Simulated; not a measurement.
A geometry optimisation was started from the structure below. [SiH2Cl2]+ (intended: bonds Si1–Cl2, Si1–Cl3, Si1–H4, Si1–H5), positions of Si1 and Cl3 exchanged.

```xyz
5

Si    -1.6077     1.0691    -0.0789
Cl     1.6743     0.9648    -0.0021
Cl    -0.0046    -0.1393     0.0055
H     -0.0577    -0.8983     1.2453
H     -0.0043    -0.9963    -1.1699
```
Charge +1, spin multiplicity 2.

**Question.** Describe the outcome of relaxing it with PBE/def2-TZVP, unrestricted.

**Answer.** After 47 energy evaluations the energy has fallen by 177.7 kcal/mol and it ends as a complex of ClHSi + ClH (closest contact Cl2···H5 1.8 Å, total charge +1). Against the start: No longer counted as bonds: Cl2–Cl3 (2.01 → 3.21 Å), Cl3–H4 (1.45 → 3.61 Å). Newly counted as bonds: Cl2–H4 (2.83 → 1.30 Å). The end point (Cs): minimum.

Final geometry:
```xyz
5

Si    -2.5112     1.1175    -0.9199
Cl     1.7202     0.2539    -0.0449
Cl    -1.4010    -0.4774     0.1953
H      2.1675    -0.7356     0.6731
H      0.0245    -0.1584     0.0963
```

Another start of this set ends 31.5 kcal/mol lower at this level (the intended structure, bonds Si1–Cl2, Si1–Cl3, Si1–H4, Si1–H5; C2v). At the end point <S²> = 0.76. Which piece holds the charge and spin is not read from the run. Bonds are judged by distance (1.2 times the sum of covalent radii, 1.32 for bridging hydrogen, 1.5 where pieces are held stiffly; atoms across a flat four-ring of two O, N, S or halogen bridges, and doubly bridged s-block atoms, are not joined).
